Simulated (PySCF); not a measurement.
Level of theory: PySCF with PBE-D3(BJ)/def2-TZVP // BP86-D3(BJ)/def2-SVP. Gas-phase values, no solvent. One relaxed conformer stands for a flexible species; it need not be the lowest. 

Reference species: [Mo(OH)2(CH3)4] (neutral, multiplicity 1).

```
Item              Value
-------------  --------
HOMO–LUMO gap   3.01 eV
HOMO           -6.07 eV
LUMO           -3.06 eV
```

After one change: the HOMO–LUMO gap falls by 0.51 eV; the HOMO rises by 0.08 eV; the LUMO decreases by 0.43 eV.

**Question.** Name the change that produced these shifts. The new species is one of these.
(A) [Mo(OH)3(CH3)3]
(B) [Mo(OH)4(CH3)2]
(C) [Mo(OH)5(CH3)]
(D) [Mo(CH3)6]

**Answer.** A, [Mo(OH)3(CH3)3]
